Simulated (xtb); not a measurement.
xtb input (GFN1-xTB):

```bash
xtb mol.xyz --gfn 1 --sp --chrg -1 --uhf 0
```
mol.xyz:
```
3

Sb    -0.01789393    -0.02052109     0.03712467
H     -0.47119233     1.33856049    -0.94307278
H      1.38378293    -0.29198507    -0.95028532
```

Output:

```
           -------------------------------------------------
          |                Calculation Setup                |
           -------------------------------------------------

           -------------------------------------------------
          |                 G F N 1 - x T B                 |
           -------------------------------------------------

        Reference                      10.1021/acs.jctc.7b00118
      * Hamiltonian:
        H0-scaling (s, p, d)           1.850000    2.250000    2.000000
        zeta-weighting                 0.000000
      * Dispersion:
        s8                             2.400000
        a1                             0.630000
        a2                             5.000000
        s9                             0.000000
      * Repulsion:
        kExp                           1.500000
        rExp                           1.000000
      * Coulomb:
        alpha                          2.000000
        third order                    atomic
        anisotropic                    false
      * Halogen bond correction:
        rad-scale                      1.300000
        damping                        0.440000

          ...................................................
          :                      SETUP                      :
          :.................................................:
          :  # basis functions                  14          :
          :  # atomic orbitals                  13          :
          :  # shells                            7          :
          :  # electrons                         8          :
          :  # halogen bonds                     0          :
          :  max. iterations                   250          :
          :  Hamiltonian                  GFN1-xTB          :
          :  restarted?                      false          :
          :  GBSA solvation                  false          :
          :  PC potential                    false          :
          :  electronic temp.          300.0000000     K    :
          :  accuracy                    1.0000000          :
          :  -> integral cutoff          0.2500000E+02      :
          :  -> integral neglect         0.1000000E-07      :
          :  -> SCF convergence          0.1000000E-05 Eh   :
          :  -> wf. convergence          0.2000000E-04 e    :
          :  Broyden damping             0.4000000          :
          :  net charge                         -1          :
          :  unpaired electrons                  0          :
          ...................................................

 iter      E             dE          RMSdq      gap      omega  full diag
   1     -3.5790456 -0.357905E+01  0.545E+00    1.32       0.0  T
   2     -3.6689721 -0.899264E-01  0.155E+00    2.79       1.0  T
   3     -3.6690407 -0.686272E-04  0.948E-01    2.78       1.0  T
   4     -3.6690402  0.440399E-06  0.177E-02    2.78       3.3  T
   5     -3.6690408 -0.605962E-06  0.367E-04    2.78     157.3  T
   6     -3.6690408  0.298450E-09  0.546E-04    2.78     105.8  T
   7     -3.6690408 -0.442310E-09  0.437E-08    2.78  100000.0  T
   8     -3.6690408 -0.444089E-15  0.192E-08    2.78  100000.0  T

   *** convergence criteria satisfied after 8 iterations ***

         #    Occupation            Energy/Eh            Energy/eV
      -------------------------------------------------------------
         1        2.0000           -0.4280772             -11.6486
         2        2.0000           -0.1320503              -3.5933
         3        2.0000           -0.0992188              -2.6999
         4        2.0000            0.0574434               1.5631 (HOMO)
         5                          0.1597049               4.3458 (LUMO)
         6                          0.2005604               5.4575
         7                          0.2336434               6.3578
         8                          0.2465132               6.7080
         9                          0.2465132               6.7080
       ...                                ...                  ...
        13                          0.7348552              19.9964
      -------------------------------------------------------------
                  HL-Gap            0.1022615 Eh            2.7827 eV
             Fermi-level            0.1085742 Eh            2.9545 eV

 SCC (total)                   0 d,  0 h,  0 min,  0.001 sec
 SCC setup                      ...        0 min,  0.000 sec (  4.832%)
 Dispersion                     ...        0 min,  0.000 sec (  2.056%)
 classical contributions        ...        0 min,  0.000 sec (  1.195%)
 integral evaluation            ...        0 min,  0.000 sec ( 23.088%)
 iterations                     ...        0 min,  0.001 sec ( 43.864%)
 molecular gradient             ...        0 min,  0.000 sec ( 20.011%)
 printout                       ...        0 min,  0.000 sec (  4.517%)

         :::::::::::::::::::::::::::::::::::::::::::::::::::::
         ::                     SUMMARY                     ::
         :::::::::::::::::::::::::::::::::::::::::::::::::::::
         :: total energy              -3.663967327880 Eh    ::
         :: gradient norm              0.050811448580 Eh/a0 ::
         :: HOMO-LUMO gap              2.782676999545 eV    ::
         ::.................................................::
         :: SCC energy                -3.669040848807 Eh    ::
         :: -> electrostatic           0.156648820042 Eh    ::
         :: repulsion energy           0.005446168712 Eh    ::
         :: dispersion energy         -0.000372647786 Eh    ::
         :: halogen bond corr.         0.000000000000 Eh    ::
         :: add. restraining           0.000000000000 Eh    ::
         :: total charge              -1.000000000000 e     ::
         :::::::::::::::::::::::::::::::::::::::::::::::::::::

           -------------------------------------------------
          |                Property Printout                |
           -------------------------------------------------

    * Orbital Energies and Occupations

         #    Occupation            Energy/Eh            Energy/eV
      -------------------------------------------------------------
         1        2.0000           -0.4280772             -11.6486
         2        2.0000           -0.1320503              -3.5933
         3        2.0000           -0.0992188              -2.6999
         4        2.0000            0.0574434               1.5631 (HOMO)
         5                          0.1597049               4.3458 (LUMO)
         6                          0.2005604               5.4575
         7                          0.2336434               6.3578
         8                          0.2465132               6.7080
         9                          0.2465132               6.7080
        10                          0.2465132               6.7080
        11                          0.2486278               6.7655
        12                          0.5097815              13.8719
        13                          0.7348552              19.9964
      -------------------------------------------------------------
                  HL-Gap            0.1022615 Eh            2.7827 eV
             Fermi-level            0.1085742 Eh            2.9545 eV

  Mulliken/CM5 charges         n(s)   n(p)   n(d)
     1Sb   -0.33712 -0.42019   1.930  3.338  0.070
     2H    -0.33144 -0.28991   1.331  0.000  0.000
     3H    -0.33144 -0.28991   1.331  0.000  0.000

Wiberg/Mayer (AO) data.
largest (>0.10) Wiberg bond orders for each atom

 ---------------------------------------------------------------------------
     #   Z sym  total        # sym  WBO       # sym  WBO       # sym  WBO
 ---------------------------------------------------------------------------
Note: The following floating-point exceptions are signalling: IEEE_DENORMAL
normal termination of xtb
     1  51 Sb   1.799 --     3 H    0.900     2 H    0.900
     2   1 H    0.901 --     1 Sb   0.900
     3   1 H    0.901 --     1 Sb   0.900
 ---------------------------------------------------------------------------

Topologies differ in total number of bonds
Writing topology from bond orders to xtbtopo.mol

 dipole moment from electron density (au)
     X       Y       Z
  -0.6566  -0.7530   1.3622  total (Debye):    4.294

           -------------------------------------------------
          | TOTAL ENERGY               -3.663967327880 Eh   |
          | GRADIENT NORM               0.050811448580 Eh/α |
          | HOMO-LUMO GAP               2.782676999545 eV   |
           -------------------------------------------------

------------------------------------------------------------------------
------------------------------------------------------------------------
 total:
 SCF:
```

Whether it binds its extra electron was not tested at this geometry.
